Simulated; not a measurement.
Geometry optimisation of CBCl2F3, SMILES `FC(F)(F)B(Cl)Cl`.

```yaml
crystal:
  periodic: [false, false, false]
  atoms:
    - {symbol: F, position_ang: [-0.572627, -1.332497, 0.962538]}
    - {symbol: C, position_ang: [0.348437, -0.513670, 0.389358]}
    - {symbol: F, position_ang: [1.048771, 0.085745, 1.387597]}
    - {symbol: F, position_ang: [1.209381, -1.289833, -0.302536]}
    - {symbol: B, position_ang: [-0.390936, 0.601326, -0.519150]}
    - {symbol: Cl, position_ang: [-1.507426, 1.685316, 0.263217]}
    - {symbol: Cl, position_ang: [-0.074299, 0.695613, -2.226825]}
basis:
  gaussian: {orbitals: def2-TZVP}
hamiltonian: {xc: pbe0, dispersion: d4}
relax: {f_tol: 0.005, max_steps: 150}
```

```sh
$ dft run in.yaml --threads 4 --pin off --events-out ev --progress --plain --max-ram 10444MiB
```

It prints (some lines left out):

```
Functional definition: PBE0
mean field -34898.47033754 eV, -1282.4951298717 hartree, gradient 2.1e-5 eV, S^2 0.000000; 0 other end points of the search recorded, 0 dependent functions left out
relax step   1: F+E_penalty+E_count = -34898.64248113 eV  Δ(F+E_penalty+E_count) = +0.000e0 eV  max|allowed force component| = 6.049e-1 eV/Å  Δτ_max = 0.0000 Å  (28 SCF iters, accepted)
mean field -34898.49292554 eV, -1282.4959599656 hartree, gradient 2.1e-5 eV, S^2 0.000000; 0 other end points of the search recorded, 0 dependent functions left out
relax step   2: F+E_penalty+E_count = -34898.66556078 eV  Δ(F+E_penalty+E_count) = -2.308e-2 eV  max|allowed force component| = 2.419e-1 eV/Å  Δτ_max = 0.0118 Å  (32 SCF iters, accepted)
mean field -34898.49689372 eV, -1282.4961057934 hartree, gradient 2.0e-5 eV, S^2 0.000000; 0 other end points of the search recorded, 0 dependent functions left out
relax step   3: F+E_penalty+E_count = -34898.67002838 eV  Δ(F+E_penalty+E_count) = -4.468e-3 eV  max|allowed force component| = 9.691e-2 eV/Å  Δτ_max = 0.0126 Å  (31 SCF iters, accepted)
mean field -34898.49758585 eV, -1282.4961312287 hartree, gradient 2.0e-5 eV, S^2 0.000000; 0 other end points of the search recorded, 0 dependent functions left out
relax step   4: F+E_penalty+E_count = -34898.67069881 eV  Δ(F+E_penalty+E_count) = -6.704e-4 eV  max|allowed force component| = 1.929e-2 eV/Å  Δτ_max = 0.0221 Å  (32 SCF iters, accepted)
mean field -34898.49763564 eV, -1282.4961330586 hartree, gradient 2.1e-5 eV, S^2 0.000000; 0 other end points of the search recorded, 0 dependent functions left out
relax step   5: F+E_penalty+E_count = -34898.67072679 eV  Δ(F+E_penalty+E_count) = -2.799e-5 eV  max|allowed force component| = 7.238e-3 eV/Å  Δτ_max = 0.0020 Å  (33 SCF iters, accepted)
mean field -34898.49764830 eV, -1282.4961335236 hartree, gradient 2.1e-5 eV, S^2 0.000000; 0 other end points of the search recorded, 0 dependent functions left out
relax step   6: F+E_penalty+E_count = -34898.67073024 eV  Δ(F+E_penalty+E_count) = -3.446e-6 eV  max|allowed force component| = 2.722e-3 eV/Å  Δτ_max = 0.0013 Å  (34 SCF iters, accepted)
mean field -34898.49764830 eV, -1282.4961335236 hartree, gradient 2.1e-5 eV, S^2 0.000000; 1 other end points of the search recorded, 0 dependent functions left out
Total energy: -34898.67075413 eV, -1282.5024950458 hartree
Atom 0 at    -0.559012    -1.330796     0.943648 Å, force    -0.000064     0.000013    -0.000380 eV/Å
Atom 1 at     0.346384    -0.508107     0.387972 Å, force     0.000287     0.000411     0.000683 eV/Å
Atom 2 at     1.029753     0.072320     1.387141 Å, force     0.000268    -0.000247     0.000397 eV/Å
Atom 3 at     1.208345    -1.268611    -0.292168 Å, force    -0.000263     0.000142    -0.000042 eV/Å
Atom 4 at    -0.393918     0.605511    -0.521781 Å, force     0.001187    -0.001309    -0.002722 eV/Å
Atom 5 at    -1.483803     1.685603     0.263859 Å, force    -0.000893     0.000951     0.000641 eV/Å
Atom 6 at    -0.086448     0.676080    -2.214472 Å, force    -0.000523     0.000039     0.001423 eV/Å
Dipole moment:    -0.134939     0.215684    -0.196555 e Å
```

Hardware: 4 threads of an Arm Neoverse V1 on a shared host. Wall time 32 s, peak host memory 0.7 GiB.
